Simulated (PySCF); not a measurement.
Spectrum to structure. Method used: TDDFT PBE0/def2-SVPD, vertical, gas phase, core orbitals frozen in the response in PySCF 2.14.0, density-fitted response routines. Geometries: GFN2-xTB, one conformer each.

```csv
state,E (eV),λ (nm),f
S1,4.89,253.4,0.0051
S2,5.19,238.8,0.0017
S3,5.35,231.7,0.074
S4,6.03,205.7,0.195
S5,6.66,186.1,0.0070
S6,6.91,179.5,0.035
S7,7.10,174.6,0.168
S8,7.14,173.7,0.508
```

Triplets computed (Tamm–Dancoff): 4.16, 4.22, 4.37 eV.

Problem. Which structure fits? All have the formula C6H9NSi.
A. `C=C1CN(C2=CC2)[SiH2]1`
B. `C1[C@@H]2[C@@](C[SiH3])([C@@H]21)C#N`
C. `C1=C[SiH2]N(C2=CC2)C1`
D. `[SiH3]Cc1ccccn1`

Solution. D. Its S1 lies at 4.89 eV; the nearest of the others has S1 at 4.40 eV. S1 is HOMO-1→LUMO (89%), HOMO→LUMO (10%). Löwdin shares by element: HOMO carbon 62% or more (atoms not listed hold the other 38%); LUMO carbon 48% or more, nitrogen 21% (atoms not listed hold the other 30%). At the same level the other candidates give, for their lowest levels:
- `C1=C[SiH2]N(C2=CC2)C1`: 4.40 eV (f 0.018); 4.87 eV (f 0.001); 5.21 eV (f 0.004); 5.88 eV (f 0.234); 5.98 eV (f 0.011); T1 4.02 eV; HOMO -5.68, LUMO -0.36 eV
- `C=C1CN(C2=CC2)[SiH2]1`: 4.16 eV (f 0.091); 4.23 eV (f 0.000); 5.25 eV (f 0.005); 5.81 eV (f 0.009); 6.07 eV (f 0.003); T1 3.53 eV; HOMO -5.66, LUMO -0.70 eV
- `N#C[C@]1(C[SiH3])[C@@H]2C[C@@H]21`: 7.29 eV (f 0.002); 7.37 eV (f 0.006); 7.45 eV (f 0.004); 7.55 eV (f 0.013); 7.71 eV (f 0.025); T1 6.19 eV; HOMO -8.16, LUMO 0.29 eV

Conformer computed: `[SiH3:1][CH2:2][c:3]1[cH:4][cH:5][cH:6][cH:7][n:8]1`: Si1–C2–C3–C4 -87°.

Run times: 4 timed runs behind this (TDDFT PBE0/def2-SVPD; inputs of 17 atoms) took 34 to 82 s of wall time each, on one thread of Arm Neoverse V1 or Intel Xeon 6975P-C (where recorded). Some hosts were shared, so the times are rough.
